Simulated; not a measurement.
The numbers below are computed, except where a source is named.
Species: Th I. Configuration: [Rn] 6d2 7s2. Level of theory: Dirac Kohn-Sham, BLYP, spin-unpolarised, spherical densities, point nucleus; open shells fill j = l - 1/2 first (a radial shooting solver on a logarithmic mesh with Libxc functionals).

Unscreened Slater integrals over Kohn-Sham orbitals (eV). Large and small components are both included. Empty in this configuration: 6d5/2.

integral,value
"F0(6d3/2,6d3/2)",7.9905
"F2(6d3/2,6d3/2)",4.1111
"F0(6d3/2,7s1/2)",6.6628
"G2(6d3/2,7s1/2)",2.4801
"F0(6d3/2,6p3/2)",9.5050
"F2(6d3/2,6p3/2)",4.4151
"G1(6d3/2,6p3/2)",4.8788
"G3(6d3/2,6p3/2)",3.0317
"F0(6d3/2,6p1/2)",9.7704
"G1(6d3/2,6p1/2)",3.8449
"F0(6d3/2,6d5/2)",7.7564
"F2(6d3/2,6d5/2)",3.9719
"G2(6d3/2,6d5/2)",3.9632
"G4(6d3/2,6d5/2)",2.5972
"F0(7s1/2,7s1/2)",5.9766
"F0(7s1/2,6p3/2)",7.3355
"G1(7s1/2,6p3/2)",0.80600
"F0(7s1/2,6p1/2)",7.4423
"G1(7s1/2,6p1/2)",0.49410
"F0(7s1/2,6d5/2)",6.5394
"G2(7s1/2,6d5/2)",2.6228
"F0(6p3/2,6p3/2)",12.563
"F2(6p3/2,6p3/2)",6.8549
"F0(6p3/2,6p1/2)",13.293
"G2(6p3/2,6p1/2)",6.8935
"F0(6p3/2,6d5/2)",9.1097
"F2(6p3/2,6d5/2)",4.0746
"G1(6p3/2,6d5/2)",4.2954
"G3(6p3/2,6d5/2)",2.6750
"F0(6p1/2,6p1/2)",14.225
"F0(6p1/2,6d5/2)",9.3377
"G3(6p1/2,6d5/2)",2.0802
"F0(6d5/2,6d5/2)",7.5420
"F2(6d5/2,6d5/2)",3.8594
"F4(6d5/2,6d5/2)",2.5246

Time and hardware: the run behind this took 0.23 s of wall time on one thread (processor not recorded).
